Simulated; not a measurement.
Values are calculated unless marked as measured or tabulated.
All-electron atom: N in 1s1.5 2s2 2p3 3s0.5 (fractional occupations, a model configuration).

Code: a radial shooting solver on a logarithmic mesh with Libxc functionals. Model: Dirac Kohn-Sham, exchange-only LDA, spin-unpolarised, spherical densities, finite nucleus; open shells fill j = l - 1/2 first; Fermi nuclear charge, rms radius 2.5582 fm.

Energy parts (eV):
total: -1260.861
kinetic: 1262.379
electron-nucleus: -2996.921
Hartree: 606.061
exchange: -132.380

Orbitals (lengths in bohr, moments of r in powers of bohr; r(max) is where P^2 peaks):
orbital,occ.,eigenvalue (eV),r(max)
1s1/2,1.5,-412.1988,0.1470
2s1/2,2,-22.7980,0.9643
2p1/2,2,-11.5190,0.8640
2p3/2,1,-11.4911,0.8650
3s1/2,0.5,-1.0059,5.255
3p1/2,0,-0.2327,8.146
3p3/2,0,-0.2323,8.150

The highest occupied level is 3s1/2 at -1.006 eV. Summed over all electrons, <r^2> = 36.25 bohr^2, which gives a Langevin (diamagnetic) susceptibility term of -28.7 x 10^-6 cm^3/mol.

The run behind this needed 0.07 s of wall time on one thread (processor not recorded).
